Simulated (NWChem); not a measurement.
```
            SMILES   formula  geometry optimised at
-  ---------------  --------  ---------------------
A       [Si](=O)=O      SiO2          PBE0/def2-SVP
B             C=NC     C2H5N          PBE0/def2-SVP
C  C[Si](Cl)(Cl)Cl  CH3Cl3Si          PBE0/def2-SVP
D         FC(Br)Br    CHBr2F          PBE0/def2-SVP
```

**Question.** Rank by dipole moment, lowest first, as NWChem gives it at B3LYP/def2-TZVPD.

**Answer.** A (0.00 D), D (1.12 D), B (1.48 D), C (2.00 D)
